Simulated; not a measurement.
System: SiBrF, charge 0, singlet. As in other dihalosilylenes, the singlet is the ground state. SiBrF (SMILES Br[Si]F).
B3LYP-D3(BJ)/def2-TZVP minimum from the program:
```xyz
3

Si     0.5443     0.7072     1.0111
F      0.9581     1.8784    -0.0122
Br    -0.4641    -0.7659    -0.4013
```

Total energies in def2-TZVPP, 18 correlated electrons, 20 frozen orbitals. Open shells are spin-unrestricted; no spin-orbit coupling. Cores are frozen in correlated methods (noble-gas shells, and filled d and f shells in the p block). No relativity. Spin-orbit coupling is left out; its first-order term vanishes in this closed-shell singlet, but not in a free Br atom. The restricted determinant of BrFSi (F[Si]Br, singlet) is unstable towards broken spin symmetry in at least one set run.

```
method    program  energy (Eh)  minus CCSDT(Q) (mEh)
--------  -------  -----------  --------------------
HF        unnamed  -2960.92271                550.12
MP2       unnamed  -2961.42821                 44.61
CCSD      unnamed  -2961.45087                 21.96
CCSD(T)   unnamed  -2961.47092                  1.91
CCSDT(Q)  unnamed  -2961.47283                  0.00
```

Rough core times of the program's runs on a shared machine: CCSD(T) under 20 s, CCSDT(Q) 30 min.
